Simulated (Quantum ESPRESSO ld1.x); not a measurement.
Nd, 60 electrons, occupied as [Xe] 4f4 6s2 (the NIST ground configuration). All-electron calculation, scalar-relativistic Kohn-Sham, LDA (Slater exchange, Perdew-Zunger correlation), spin-polarised, spherical densities, point nucleus, Latter tail correction; open shells are filled with parallel spins first. Program: ld1.x of Quantum ESPRESSO 7.5.

Normalised radial functions P(r) = r R(r), r in bohr:

r,6s down,4f up
0.0009816,0.0098,0.0000
0.001341,0.0127,0.0000
0.001832,0.0163,0.0000
0.002503,0.0206,0.0000
0.003419,0.0256,0.0000
0.004671,0.0311,0.0000
0.006382,0.0363,0.0000
0.008788,0.0402,0.0000
0.01201,0.0406,0.0000
0.0164,0.0348,0.0001
0.02241,0.0200,0.0004
0.03061,-0.0051,0.0011
0.04182,-0.0365,0.0032
0.05713,-0.0618,0.0090
0.07868,-0.0596,0.0245
0.1075,-0.0140,0.0603
0.1468,0.0583,0.1350
0.2006,0.0955,0.2700
0.2741,0.0349,0.4734
0.3744,-0.0909,0.7127
0.5115,-0.1348,0.9037
0.7044,0.0022,0.9569
0.9624,0.1876,0.8540
1.315,0.2057,0.6556
1.796,-0.0055,0.4383
2.454,-0.2979,0.2574
3.352,-0.4786,0.1341
4.58,-0.4800,0.0633
6.307,-0.3453,0.0270
8.616,-0.1703,0.0098
11.77,-0.0509,0.0000
16.08,-0.0078,0.0000

6s down: eigenvalue -4.413 eV, 5 radial nodes at r = 0.0290, 0.115, 0.300, 0.702, 1.79 bohr, <r> = 4.82 bohr, 90 % of the charge inside 7.30 bohr. 4f up: eigenvalue -3.442 eV, 0 radial nodes, <r> = 1.10 bohr, 90 % of the charge inside 1.94 bohr.

The calculation behind this needed 2.6 s (wall time) on one thread (processor not recorded).
